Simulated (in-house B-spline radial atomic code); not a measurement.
Radial electron density of Sg⁺, [Rn] 5f14 (6d3/2)3 7s2. Level of theory: Dirac-Hartree-Fock, average of the jj configuration, Fermi nucleus of rms radius 5.96664 fm; calculated with a radial B-spline atomic code at the basis-set limit.

Columns: r (bohr), 4πr²n(r) (electrons per bohr), bar.

```
0.000189    6.219 #
0.000238     8.67 ##
  0.0003    11.93 ##
0.000378    16.18 ###
0.000477    21.76 ####
0.000601    28.88 ######
0.000758    37.97 ########
0.000956    49.33 ##########
 0.00121    63.49 #############
 0.00152     79.8 ################
 0.00192    98.99 ####################
 0.00242    119.8 #########################
 0.00305    140.9 #############################
 0.00384    160.1 #################################
 0.00484    174.7 ####################################
 0.00611    181.7 #####################################
  0.0077    179.5 #####################################
 0.00971    169.8 ###################################
  0.0122    158.6 #################################
  0.0154      155 ################################
  0.0195    166.9 ##################################
  0.0245    190.5 #######################################
   0.031    210.4 ###########################################
   0.039    207.2 ###########################################
  0.0492    184.7 ######################################
  0.0621    174.8 ####################################
  0.0782    196.2 ########################################
  0.0987    213.2 ############################################
   0.124    184.3 ######################################
   0.157    145.4 ##############################
   0.198    153.9 ################################
   0.249    160.7 #################################
   0.314    114.2 ########################
   0.396    68.63 ##############
     0.5    62.58 #############
    0.63    58.89 ############
   0.795    42.26 #########
       1     26.9 ######
    1.26    16.17 ###
    1.59    8.653 ##
    2.01    4.355 #
    2.53    2.347 
    3.19    1.196 
    4.03   0.4576 
    5.08   0.1125 
     6.4  0.01539 
    8.07 0.000985 
    10.2 2.339e-05
```

On this grid the curve has 4 maxima, near 0.00611, 0.031, 0.0987, 0.249 bohr.

The 6d3/2 radial function P(r) = rR(r), positive near the nucleus, with its small component Q(r) (sign convention: Q ≈ (P' + κP/r)/2c):

```csv
r (bohr),P,Q
0.00384,0.0009509,0.002232
0.00611,0.002699,0.004772
0.00971,0.007666,0.009616
0.0154,0.02101,0.01762
0.0245,0.05315,0.0278
0.039,0.1132,0.03354
0.0621,0.1721,0.02278
0.0987,0.1114,-0.0051
0.157,-0.1372,-0.0193
0.249,-0.2044,0.0006651
0.396,0.2149,0.01283
0.63,0.2781,-0.001876
1,-0.3766,-0.00815
1.59,-0.7705,-0.003795
2.53,-0.5658,-0.000482
4.03,-0.2038,0.0001966
6.4,-0.02886,5.909e-05
10.2,-0.0008771,2.427e-06
```

Cost: the calculation behind this took 1.8 s (wall time) on one thread (processor not recorded).
